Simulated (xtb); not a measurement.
xtb input (GFN2-xTB):

```bash
xtb mol.xyz --gfn 2 --sp --chrg 0 --uhf 1
```
mol.xyz:
```
12

C     -2.13236474    -0.25667247    -0.00891514
C     -0.83356875     0.29214143    -0.62309353
C      0.31792824    -0.61455132    -0.41173196
C      1.49492973    -0.23698482     0.29670940
O      1.66787308     0.87725794     0.79520478
H     -2.38374680    -1.23606486    -0.42056042
H     -2.96302737     0.41978097    -0.21395281
H     -2.03549154    -0.35860062     1.07258435
H     -0.59781764     1.27180156    -0.20784651
H     -0.98679355     0.42038380    -1.70217082
H      0.26380164    -1.62895104    -0.79556166
H      2.27854392    -1.01001012     0.38805686
```

Output:

```
           -------------------------------------------------
          |                Calculation Setup                |
           -------------------------------------------------

           -------------------------------------------------
          |                 G F N 2 - x T B                 |
           -------------------------------------------------

        Reference                      10.1021/acs.jctc.8b01176
      * Hamiltonian:
        H0-scaling (s, p, d)           1.850000    2.230000    2.230000
        zeta-weighting                 0.500000
      * Dispersion:
        s8                             2.700000
        a1                             0.520000
        a2                             5.000000
        s9                             5.000000
      * Repulsion:
        kExp                           1.500000    1.000000
        rExp                           1.000000
      * Coulomb:
        alpha                          2.000000
        third order                    shell-resolved
        anisotropic                    true
        a3                             3.000000
        a5                             4.000000
        cn-shift                       1.200000
        cn-exp                         4.000000
        max-rad                        5.000000

          ...................................................
          :                      SETUP                      :
          :.................................................:
          :  # basis functions                  27          :
          :  # atomic orbitals                  27          :
          :  # shells                           17          :
          :  # electrons                        29          :
          :  max. iterations                   250          :
          :  Hamiltonian                  GFN2-xTB          :
          :  restarted?                      false          :
          :  GBSA solvation                  false          :
          :  PC potential                    false          :
          :  electronic temp.          300.0000000     K    :
          :  accuracy                    1.0000000          :
          :  -> integral cutoff          0.2500000E+02      :
          :  -> integral neglect         0.1000000E-07      :
          :  -> SCF convergence          0.1000000E-05 Eh   :
          :  -> wf. convergence          0.1000000E-03 e    :
          :  Broyden damping             0.4000000          :
          :  net charge                          0          :
          :  unpaired electrons                  1          :
          ...................................................

 iter      E             dE          RMSdq      gap      omega  full diag
   1    -16.2694414 -0.162694E+02  0.434E+00    4.61       0.0  T
   2    -16.3098361 -0.403947E-01  0.207E+00    4.44       1.0  T
   3    -16.3124377 -0.260161E-02  0.145E+00    4.43       1.0  T
   4    -16.3166631 -0.422540E-02  0.227E-01    4.44       1.0  T
   5    -16.3170461 -0.382954E-03  0.989E-02    4.39       1.0  T
   6    -16.3170929 -0.468120E-04  0.496E-02    4.42       1.0  T
   7    -16.3170969 -0.399519E-05  0.191E-02    4.41       1.5  T
   8    -16.3170974 -0.506712E-06  0.413E-03    4.41       7.0  T
   9    -16.3170974 -0.441988E-07  0.196E-03    4.41      14.7  T
  10    -16.3170974 -0.227681E-08  0.474E-04    4.41      60.8  T
  11    -16.3170974 -0.474152E-09  0.262E-04    4.41     110.3  T

   *** convergence criteria satisfied after 11 iterations ***

         #    Occupation            Energy/Eh            Energy/eV
      -------------------------------------------------------------
         1        2.0000           -0.6948898             -18.9089
       ...           ...                  ...                  ...
         9        2.0000           -0.5109179             -13.9028
        10        2.0000           -0.4890638             -13.3081
        11        2.0000           -0.4870764             -13.2540
        12        2.0000           -0.4645400             -12.6408
        13        2.0000           -0.4510113             -12.2726
        14        2.0000           -0.3964852             -10.7889
        15        1.0000           -0.3728322             -10.1453 (HOMO)
        16                         -0.2106473              -5.7320 (LUMO)
        17                          0.0719929               1.9590
        18                          0.1050160               2.8576
        19                          0.1166256               3.1735
        20                          0.1473956               4.0108
       ...                                ...                  ...
        27                          0.5577039              15.1759
      -------------------------------------------------------------
                  HL-Gap            0.1621849 Eh            4.4133 eV
             Fermi-level           -0.3381992 Eh           -9.2029 eV

 SCC (total)                   0 d,  0 h,  0 min,  0.010 sec
 SCC setup                      ...        0 min,  0.000 sec (  2.064%)
 Dispersion                     ...        0 min,  0.000 sec (  1.385%)
 classical contributions        ...        0 min,  0.000 sec (  0.529%)
 integral evaluation            ...        0 min,  0.001 sec ( 10.998%)
 iterations                     ...        0 min,  0.006 sec ( 55.021%)
 molecular gradient             ...        0 min,  0.003 sec ( 26.034%)
 printout                       ...        0 min,  0.000 sec (  3.526%)

         :::::::::::::::::::::::::::::::::::::::::::::::::::::
         ::                     SUMMARY                     ::
         :::::::::::::::::::::::::::::::::::::::::::::::::::::
         :: total energy             -16.113211404577 Eh    ::
         :: gradient norm              0.016642239805 Eh/a0 ::
         :: HOMO-LUMO gap              4.413274842678 eV    ::
         ::.................................................::
         :: SCC energy               -16.317092730821 Eh    ::
         :: -> isotropic ES            0.026383670788 Eh    ::
         :: -> anisotropic ES          0.002177903150 Eh    ::
         :: -> anisotropic XC          0.007485479381 Eh    ::
         :: -> dispersion             -0.005612969844 Eh    ::
         :: repulsion energy           0.203881326244 Eh    ::
         :: add. restraining           0.000000000000 Eh    ::
         :: total charge               0.000000000000 e     ::
         :::::::::::::::::::::::::::::::::::::::::::::::::::::

           -------------------------------------------------
          |                Property Printout                |
           -------------------------------------------------

    * Orbital Energies and Occupations

         #    Occupation            Energy/Eh            Energy/eV
      -------------------------------------------------------------
         1        2.0000           -0.6948898             -18.9089
       ...           ...                  ...                  ...
         3        2.0000           -0.6262694             -17.0417
         4        2.0000           -0.5957768             -16.2119
         5        2.0000           -0.5681990             -15.4615
         6        2.0000           -0.5535234             -15.0621
         7        2.0000           -0.5263254             -14.3220
         8        2.0000           -0.5204942             -14.1634
         9        2.0000           -0.5109179             -13.9028
        10        2.0000           -0.4890638             -13.3081
        11        2.0000           -0.4870764             -13.2540
        12        2.0000           -0.4645400             -12.6408
        13        2.0000           -0.4510113             -12.2726
        14        2.0000           -0.3964852             -10.7889
        15        1.0000           -0.3728322             -10.1453 (HOMO)
        16                         -0.2106473              -5.7320 (LUMO)
        17                          0.0719929               1.9590
        18                          0.1050160               2.8576
        19                          0.1166256               3.1735
        20                          0.1473956               4.0108
        21                          0.1596935               4.3455
        22                          0.1729021               4.7049
        23                          0.2109011               5.7389
        24                          0.2418917               6.5822
        25                          0.2634155               7.1679
        26                          0.3838014              10.4438
        27                          0.5577039              15.1759
      -------------------------------------------------------------
                  HL-Gap            0.1621849 Eh            4.4133 eV
             Fermi-level           -0.3381992 Eh           -9.2029 eV

     #   Z          covCN         q      C6AA      α(0)
     1   6 C        3.750    -0.099    22.453     6.758
     2   6 C        3.801    -0.047    21.424     6.590
     3   6 C        2.888    -0.030    28.743     8.790
     4   6 C        2.759     0.184    24.052     8.031
     5   8 O        0.857    -0.364    20.971     6.140
     6   1 H        0.924     0.044     2.397     2.421
     7   1 H        0.924     0.050     2.321     2.383
     8   1 H        0.924     0.049     2.333     2.389
     9   1 H        0.925     0.077     2.014     2.220
    10   1 H        0.924     0.072     2.059     2.244
    11   1 H        0.925     0.052     2.291     2.367
    12   1 H        0.923     0.012     2.859     2.644

 Mol. C6AA /au·bohr⁶  :       1209.787588
 Mol. C8AA /au·bohr⁸  :      26508.781767
 Mol. α(0) /au        :         52.975530

Wiberg/Mayer (AO) data.
largest (>0.10) Wiberg bond orders for each atom

 ---------------------------------------------------------------------------
     #   Z sym  total        # sym  WBO       # sym  WBO       # sym  WBO
 ---------------------------------------------------------------------------
     1   6 C    3.991 --     6 H    0.987     8 H    0.987     7 H    0.983
                             2 C    0.971
     2   6 C    3.992 --     3 C    1.100     1 C    0.971     9 H    0.969
                            10 H    0.922
     3   6 C    3.640 --     4 C    1.285     2 C    1.100    11 H    0.972
                             5 O    0.187
     4   6 C    3.953 --     5 O    1.704     3 C    1.285    12 H    0.937
     5   8 O    1.981 --     4 C    1.704     3 C    0.187
     6   1 H    0.998 --     1 C    0.987
     7   1 H    0.997 --     1 C    0.983
     8   1 H    0.998 --     1 C    0.987
     9   1 H    0.994 --     2 C    0.969
    10   1 H    0.993 --     2 C    0.922
    11   1 H    0.997 --     3 C    0.972
    12   1 H    1.000 --     4 C    0.937
 ---------------------------------------------------------------------------

Topologies differ in total number of bonds
Writing topology from bond orders to xtbtopo.mol

molecular dipole:
                 x           y           z       tot (Debye)
 q only:       -0.981      -0.668      -0.652
   full:       -0.979      -0.907      -0.759       3.902
molecular quadrupole (traceless):
                xx          xy          yy          xz          yz          zz
 q only:       -0.394      -3.586       0.201      -1.735      -1.474       0.193
  q+dip:       -0.560      -5.108       0.508      -1.352      -1.527       0.053
   full:       -0.721      -4.697      -0.034      -2.263      -2.112       0.755

           -------------------------------------------------
          | TOTAL ENERGY              -16.113211404577 Eh   |
          | GRADIENT NORM               0.016642239805 Eh/α |
          | HOMO-LUMO GAP               4.413274842678 eV   |
           -------------------------------------------------
Note: The following floating-point exceptions are signalling: IEEE_UNDERFLOW_FLAG IEEE_DENORMAL
normal termination of xtb

------------------------------------------------------------------------
------------------------------------------------------------------------
 total:
 SCF:
```
